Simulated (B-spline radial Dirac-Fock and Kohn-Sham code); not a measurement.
Neutral francium: differential elastic cross section for electrons at 209 eV

Calculated with a radial B-spline solver, using relativistic (Dirac) partial waves in the static field of the Dirac-Fock atom with Furness-McCarthy exchange, without polarisation or absorption potentials. Below a few hundred eV the neglected polarisation potential matters, most of all at small angles.

| θ (°) | dσ/dΩ (a₀²/sr) | Sherman function |
| --- | --- | --- |
| 0 | 207 | 0.000 |
| 0.5 | 205 | 0.000 |
| 1 | 201 | 0.000 |
| 2 | 187 | -0.001 |
| 4 | 141 | -0.002 |
| 8 | 62.0 | -0.003 |
| 12 | 31.4 | 0.001 |
| 16 | 20.7 | 0.011 |
| 24 | 11.2 | 0.042 |
| 32 | 4.69 | 0.081 |
| 45 | 0.594 | -0.145 |
| 60 | 1.91 | -0.126 |
| 75 | 0.890 | -0.026 |
| 90 | 0.161 | 0.412 |
| 105 | 0.132 | -0.043 |
| 120 | 0.212 | -0.267 |
| 135 | 0.412 | -0.100 |
| 150 | 0.0435 | -0.174 |
| 165 | 0.334 | 0.022 |
| 180 | 0.934 | 0.000 |

The total elastic cross section is 28.1 a₀², the first transport cross section 5.85 a₀² and the second, weighted with (3/2) sin²θ, 9.87 a₀². The mean deflection is ⟨1 − cos θ⟩ = 0.208, and 4.8 % of the collisions scatter beyond 90°.

On this grid of angles the cross section has minima near 45°, 105°, 150°, from interference among the few low partial waves with large phase shifts.
